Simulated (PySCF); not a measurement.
## Computed data sheet: `C[CH2][In]([CH2]C)([CH2]C)<-[O](C)C` (In(OMe2)Et3)

In(OMe2)Et3, C₈H₂₁InO.
Cartesian coordinates in Å at the PBE0-D3(BJ)/def2-SVP level; atoms count from 1:
```xyz
31
C8H21InO angstrom
In     0.1068   -0.1757   -0.6815
O     -0.0090   -0.2091    1.7497
C      1.0871   -0.3696    2.6137
C     -1.2610   -0.2820    2.3811
H      2.0001   -0.2981    2.0098
H      1.0582   -1.3543    3.1138
H      1.0985    0.4229    3.3831
H     -1.4117   -1.2684    2.8554
H     -1.3618    0.5058    3.1488
H     -2.0310   -0.1327    1.6131
C      2.3023   -0.1111   -0.7776
C      2.8386    0.0766   -2.1941
H      2.7015   -1.0434   -0.3423
H      2.6514    0.7119   -0.1300
H      3.9419    0.1272   -2.2291
H      2.5412   -0.7505   -2.8603
H      2.4662    1.0060   -2.6566
C     -0.9831    1.7291   -0.7643
C     -0.3366    2.8171    0.0852
H     -2.0287    1.5582   -0.4554
H     -1.0366    2.0460   -1.8203
H     -0.8873    3.7746    0.0512
H     -0.2726    2.5230    1.1465
H      0.6953    3.0298   -0.2404
C     -0.9629   -2.0712   -0.9679
C     -2.4703   -1.9458   -1.1503
H     -0.7252   -2.7047   -0.0951
H     -0.5102   -2.5853   -1.8332
H     -2.9697   -2.9230   -1.2824
H     -2.9556   -1.4608   -0.2861
H     -2.7295   -1.3344   -2.0302
```

From PBE0-D3(BJ)/def2-SVP geometry optimisation, gas phase, def2 core potentials past Kr (PySCF):

```yaml
Point_group: C1
Rotational_constants_A_B_C: 0.793, 0.702, 0.595 GHz
```

**B3LYP/def2-SVPD ground state and vertical TDDFT (core frozen in the response) (PySCF)**

```yaml
Dipole_moment: 3.37 D
HOMO_energy: -5.82 eV
LUMO_energy: -0.29 eV
HOMO–LUMO_gap: 5.53 eV
Lowest_singlet_excitation: 4.78 eV (259 nm, f = 0.029)
Strongest_line_among_the_10_lowest_singlet_transitions: S1 at 4.78 eV (259 nm, f = 0.029)
Lowest_triplet_excitation_Tamm–Dancoff: 4.51 eV
Static_isotropic_polarisability: 147.2 au
```

**PBE0/pcSseg-1 (def2-TZVP on In) ground state and GIAO shieldings (PySCF)**

```yaml
Lowest_Mulliken_atomic_charge: -0.62 e on O2
Highest_Mulliken_atomic_charge: +0.72 e on In1
13C_chemical_shifts_computed_TMS_as_zero_by_class: 60.6 (C3/C4), 13.9 (C12/C19/C26), 4.0 (C11/C18/C25) ppm
1H_chemical_shifts_computed_TMS_as_zero_by_class: 3.26 (H5/H6/H7/H8/H9/H10), 1.22 (H15/H16/H17/H22/H23/H24/H29/H30/H31), 0.45 (H13/H14/H20/H21/H27/H28) ppm
Isotropic_shieldings_of_nuclei_other_than_C_and_H_by_class: 333 (O2) ppm
Mayer_bond_orders_between_heavy_atoms: In1–O2 0.10, In1–C11 0.86, In1–C18 0.86, In1–C25 0.86, O2–C3 0.90, O2–C4 0.89, C11–C12 1.07, C18–C19 1.06, C25–C26 1.06
```

Monoisotopic mass from the formula: 248.0631 u.

The rotational constants make it an asymmetric top with κ = (2B − A − C)/(A − C) = 0.1, midway between the prolate (−1) and oblate (+1) limits. With B = h/(8π²I), that is 505.379 GHz u Å² over I, the principal moments of inertia are 637.3, 719.5 and 848.7 u Å² (most abundant isotopes). A dipole of 3.37 D is allowed in C1, and pure rotational transitions are dipole-allowed. No computed singlet falls in the visible range (750 to 380 nm, 1.65 to 3.26 eV); S1 lies 1.52 eV above its blue end. In atomic units the dipole is 1.33 e·bohr (1 au = 2.5417 D). The vertical singlet–triplet gap S1 − T1 is 0.27 eV (TDDFT singlet less Tamm–Dancoff triplet; S1: HOMO→LUMO, weight 0.88; T1: HOMO→LUMO, weight 0.80). S1 lies 0.75 eV below the HOMO–LUMO gap; its leading configuration is HOMO→LUMO, weight 0.88.

Atoms past krypton carry effective core potentials; spin–orbit coupling is left out. Atoms bound to In lack the heavy atom's spin–orbit term in their shielding, so their NMR values are less reliable. NMR classes are plain means over equivalent atoms (diastereotopic ones count apart unless rotation or inversion swaps them), as if these changed places fast; in this geometry the members of some classes differ.

One conformer stands for the species.

Wall time of the runs with 31 atoms in the input: PBE0/pcSseg-1 In:def2-TZVP NMR shielding, 2.4 min; TDDFT B3LYP/def2-SVPD, 3.9 min; PBE0-D3(BJ)/def2-SVP geometry optimisation, 11 min. They ran on 2 threads of Intel Xeon Platinum 8259CL. This isn't a like-for-like benchmark. The hosts were shared with other jobs.
